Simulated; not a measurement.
Ac I, configuration [Rn] 6d1 7s2. Calculated with a radial shooting solver on a logarithmic mesh with Libxc functionals: scalar-relativistic Kohn-Sham, SCAN, spin-unpolarised, spherical densities, finite nucleus; meta-GGA in the generalised Kohn-Sham scheme; Fermi nuclear charge, rms radius 5.6697 fm.

Local quantities along the radius. ELF = 1/(1 + alpha^2) is the electron localisation function; alpha = (tau - tau_W)/tau_unif compares the Pauli kinetic energy density with that of the uniform gas; 4 pi r^2 rho is in e/bohr; s = |grad rho|/(2 (3 pi^2)^(1/3) rho^(4/3)) is the reduced gradient. tau is taken from the large components.

r (bohr)	ELF	alpha	4 pi r^2 rho	s
0.0006673	1.000	0.01892	10.62	1.147
0.0009264	1.000	0.02092	16.74	0.9621
0.001296	0.999	0.02409	26.16	0.8233
0.001814	0.999	0.02919	39.75	0.7272
0.002518	0.999	0.03755	57.64	0.6682
0.003524	0.997	0.05300	80.11	0.6394
0.004892	0.993	0.08287	103.1	0.6405
0.006845	0.978	0.1511	121.5	0.6708
0.009502	0.908	0.3175	127.2	0.7200
0.0133	0.644	0.7435	119.4	0.7361
0.01861	0.352	1.355	112.2	0.5749
0.02583	0.427	1.158	128.2	0.3225
0.03614	0.699	0.6569	163.5	0.3040
0.05018	0.703	0.6506	169.4	0.4334
0.07021	0.391	1.249	140.0	0.4285
0.09825	0.491	1.018	149.8	0.2050
0.1364	0.708	0.6421	161.2	0.3417
0.1909	0.356	1.345	107.6	0.4373
0.2649	0.520	0.9607	109.1	0.1508
0.3708	0.699	0.6561	102.3	0.3908
0.5188	0.335	1.408	48.12	0.5247
0.7202	0.586	0.8407	34.45	0.3414
1.008	0.523	0.9549	20.37	0.6026
1.399	0.393	1.244	9.940	0.5748
1.958	0.654	0.7275	5.699	0.6970
2.718	0.341	1.392	2.346	0.9932
3.803	0.346	1.375	1.046	0.9480
5.322	0.600	0.8172	0.4504	1.524
7.387	0.282	1.594	0.09120	3.637
10.34	0.007	12.16	0.005547	11.90
14.35	0.000	255.2	0.0001054	52.22

On this mesh the ELF has minima near r = 0.022, 0.083, 0.23, 0.52, 1.2, 3.2 bohr, which separate the shells, and maxima near 0.043 (0.74), 0.14 (0.71), 0.37 (0.70), 0.85 (0.66), 2.0 (0.65), 5.3 (0.60).

Timing: the run behind this took 0.23 s on one thread (processor not recorded).
